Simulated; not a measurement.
Values are calculated unless marked as measured or tabulated.
Po+, configuration [Xe] 4f14 5d9 6s2 6p4 (not the ground configuration).

Code: a radial shooting solver on a logarithmic mesh with Libxc functionals. Model: Dirac Kohn-Sham, PBE, spin-unpolarised, spherical densities, point nucleus; open shells fill j = l - 1/2 first.

Energy parts (eV):
| part | energy |
|---|---|
| total | -605356.12 |
| kinetic | 711588.91 |
| electron-nucleus | -1536743.83 |
| Hartree | 230860.92 |
| exchange-correlation | -11062.12 |

Orbitals (lengths in bohr, moments of r in powers of bohr):
| orbital | occ. | eigenvalue (eV) | <r^2> | small-component weight |
|---|---|---|---|---|
| 1s1/2 | 2 | -93128.88 | 0.0003352 | 1.03e-01 |
| 2s1/2 | 2 | -16804.05 | 0.005014 | 2.40e-02 |
| 2p1/2 | 2 | -16150.05 | 0.003516 | 2.40e-02 |
| 2p3/2 | 4 | -13693.04 | 0.004695 | 2.10e-02 |
| 3s1/2 | 2 | -4088.682 | 0.03246 | 8.10e-03 |
| 3p1/2 | 2 | -3793.524 | 0.02944 | 8.04e-03 |
| 3p3/2 | 4 | -3241.458 | 0.03573 | 7.15e-03 |
| 3d3/2 | 4 | -2760.817 | 0.02715 | 7.04e-03 |
| 3d5/2 | 6 | -2644.280 | 0.02885 | 6.80e-03 |
| 4s1/2 | 2 | -961.8916 | 0.1545 | 2.82e-03 |
| 4p1/2 | 2 | -833.0607 | 0.1562 | 2.72e-03 |
| 4p3/2 | 4 | -696.0873 | 0.1866 | 2.38e-03 |
| 4d3/2 | 4 | -487.3233 | 0.1921 | 2.17e-03 |
| 4d5/2 | 6 | -461.7715 | 0.2024 | 2.09e-03 |
| 4f5/2 | 6 | -190.2656 | 0.2159 | 1.73e-03 |
| 5s1/2 | 2 | -185.2351 | 0.7308 | 7.94e-04 |
| 4f7/2 | 8 | -184.2838 | 0.2219 | 1.70e-03 |
| 5p1/2 | 2 | -139.7714 | 0.8249 | 7.07e-04 |
| 5p3/2 | 4 | -112.3430 | 0.9979 | 5.98e-04 |
| 5d3/2 | 4 | -47.9044 | 1.472 | 4.16e-04 |
| 5d5/2 | 5 | -44.3220 | 1.571 | 3.92e-04 |
| 6s1/2 | 2 | -26.6992 | 4.353 | 1.49e-04 |
| 6p1/2 | 2 | -16.3127 | 6.122 | 1.04e-04 |
| 6p3/2 | 2 | -13.1842 | 7.759 | 8.17e-05 |

The highest occupied level is 6p3/2 at -13.184 eV. The density falls to 0.001 e/bohr^3 at r = 4.34 bohr. Summed over all electrons, <r^2> = 64.32 bohr^2, which gives a Langevin (diamagnetic) susceptibility term of -50.9 x 10^-6 cm^3/mol.

Timing: the calculation behind this needed 0.25 s on one thread (processor not recorded).
